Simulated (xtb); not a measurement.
xtb input (GFN1-xTB):

```bash
xtb mol.xyz --gfn 1 --opt tight --chrg 1 --uhf 0
```
mol.xyz:
```
2

Pb    -0.00000000    -0.00000000    -1.05929191
I      0.00000000     0.00000000     1.63890446
```

End of the output:

```
         :::::::::::::::::::::::::::::::::::::::::::::::::::::
         ::                     SUMMARY                     ::
         :::::::::::::::::::::::::::::::::::::::::::::::::::::
         :: total energy              -5.193250729984 Eh    ::
         :: gradient norm              0.000283606801 Eh/a0 ::
         :: HOMO-LUMO gap              3.114526540663 eV    ::
         ::.................................................::
         :: SCC energy                -5.201841276789 Eh    ::
         :: -> electrostatic           0.136591925886 Eh    ::
         :: repulsion energy           0.009086627307 Eh    ::
         :: dispersion energy         -0.000496080502 Eh    ::
         :: halogen bond corr.         0.000000000000 Eh    ::
         :: add. restraining           0.000000000000 Eh    ::
         :: total charge               1.000000000000 e     ::
         :::::::::::::::::::::::::::::::::::::::::::::::::::::

           -------------------------------------------------
          |                Property Printout                |
           -------------------------------------------------

    * Orbital Energies and Occupations

         #    Occupation            Energy/Eh            Energy/eV
      -------------------------------------------------------------
         1        2.0000           -1.0818224             -29.4379
         2        2.0000           -0.9835704             -26.7643
         3        2.0000           -0.6486289             -17.6501
         4        2.0000           -0.6324688             -17.2104
         5        2.0000           -0.6324688             -17.2104 (HOMO)
         6                         -0.5180121             -14.0958 (LUMO)
         7                         -0.5180121             -14.0958
         8                         -0.3723296             -10.1316
         9                         -0.2670836              -7.2677
        10                         -0.2670836              -7.2677
        11                         -0.2374807              -6.4622
        12                         -0.2374807              -6.4622
        13                         -0.0537624              -1.4629
      -------------------------------------------------------------
                  HL-Gap            0.1144567 Eh            3.1145 eV
             Fermi-level           -0.5752405 Eh          -15.6531 eV

  Mulliken/CM5 charges         n(s)   n(p)   n(d)
     1Pb    0.88887  0.88206   1.995  1.116  0.000
     2I     0.11113  0.11794   1.994  4.913 -0.018

Wiberg/Mayer (AO) data.
largest (>0.10) Wiberg bond orders for each atom

 ---------------------------------------------------------------------------
     #   Z sym  total        # sym  WBO       # sym  WBO       # sym  WBO
 ---------------------------------------------------------------------------
     1  82 Pb   1.662 --     2 I    1.662
     2  53 I    1.662 --     1 Pb   1.662
 ---------------------------------------------------------------------------

Topologies differ in total number of bonds
Writing topology from bond orders to xtbtopo.mol

 dipole moment from electron density (au)
     X       Y       Z
  -0.0000  -0.0000  -1.9139  total (Debye):    4.865

           -------------------------------------------------
          |                Geometry Summary                 |
           -------------------------------------------------

      molecular mass/u    :      334.1213800
   center of mass at/Å    :        0.0000000       0.0000000      -0.0392969
  moments of inertia/u·Å² :        0.0000000E+00   0.5901533E+03   0.5901533E+03
rotational constants/cm⁻¹ :             Infinity   0.2856483E-01   0.2856483E-01

 * 1 selected distances

     #   Z          #   Z                                           value/Å
     0   0          0   0                                         0.0000000 (max)

 * 0 distinct bonds (by element types)

   Z      Z             #   av. dist./Å        max./Å        min./Å

optimized geometry written to: xtbopt.xyz

           -------------------------------------------------
          | TOTAL ENERGY               -5.193250729984 Eh   |
          | GRADIENT NORM               0.000283606801 Eh/α |
          | HOMO-LUMO GAP               3.114526540663 eV   |
Note: The following floating-point exceptions are signalling: IEEE_DIVIDE_BY_ZERO IEEE_DENORMAL
normal termination of xtb
           -------------------------------------------------

------------------------------------------------------------------------
------------------------------------------------------------------------
 total:
 SCF:
 ANC optimizer:
```
